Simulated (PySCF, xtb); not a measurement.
C₃H₆BNO, SMILES CB1CN=CO1. Other conformers were not sampled.

Harmonic wavenumbers (cm⁻¹) from GFN2-xTB run with xtb at its own minimum, in rising order: 29, 184, 250, 333, 518, 550, 694, 778, 844, 866, 874, 893, 1017, 1047, 1085, 1108, 1187, 1219, 1263, 1388, 1406, 1481, 1483, 1679, 2948, 2975, 3018, 3042, 3052, 3114.

Question: What does PBE-D3(BJ)/def2-SVP in PySCF give at its own minimum? (Estimate from the structure and the level; the computed values follow.)

Answer: 29, 187, 269, 301, 513, 549, 655, 764, 809, 840, 886, 910, 958, 1029, 1091, 1111, 1186, 1228, 1287, 1317, 1339, 1381, 1392, 1655, 2969, 2972, 3006, 3045, 3084, 3140. Paired by order, the mean absolute difference is 26 cm⁻¹ and the zero-point energies are 57.7 and 57.0 kcal/mol.
